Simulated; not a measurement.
Hs5.625+, configuration [Hg] 5f14 6p5.375 6d3 (fractional occupations, a model configuration). Calculated with a radial shooting solver on a logarithmic mesh with Libxc functionals: Dirac Kohn-Sham, PBE, spin-unpolarised, spherical densities, point nucleus; open shells are shared between the two j in proportion to 2j + 1.

Radial electron density D(r) = 4 pi r^2 rho(r):

r (bohr),D(r) (e/bohr)
0.002056,117.7
0.002374,131.0
0.002764,145.1
0.003192,157.8
0.003716,169.8
0.004326,179.6
0.004996,186.2
0.005816,189.4
0.006717,188.8
0.007819,184.3
0.009031,177.4
0.01051,169.1
0.01224,162.1
0.01413,159.3
0.01645,162.7
0.019,172.4
0.02212,187.9
0.02555,203.5
0.02974,215.1
0.03463,216.4
0.03999,207.2
0.04655,191.5
0.05376,180.3
0.06259,181.3
0.07228,195.4
0.08415,213.7
0.09797,218.4
0.1131,201.9
0.1317,171.8
0.1521,151.3
0.1771,152.2
0.2045,165.2
0.2381,167.0
0.2772,142.3
0.3201,105.4
0.3726,75.74
0.4304,66.18
0.501,66.91
0.5786,64.98
0.6736,55.54
0.7842,42.70
0.9056,31.81
1.054,22.93
1.218,16.32
1.417,10.64
1.637,6.469
1.906,3.398
2.219,1.553
2.562,0.6362
2.983,0.2030
3.445,0.05384
4.01,0.009587
4.631,0.001294

D(r) has 5 maxima, at r = 0.00610, 0.0327, 0.0941, 0.223, 0.517 bohr, and minima at 0.0141, 0.0573, 0.162, 0.448 bohr, inside which lie 2.20, 10.59, 30.24, 63.72 electrons.

The calculation behind this took 0.26 s of wall time on one thread (processor not recorded).
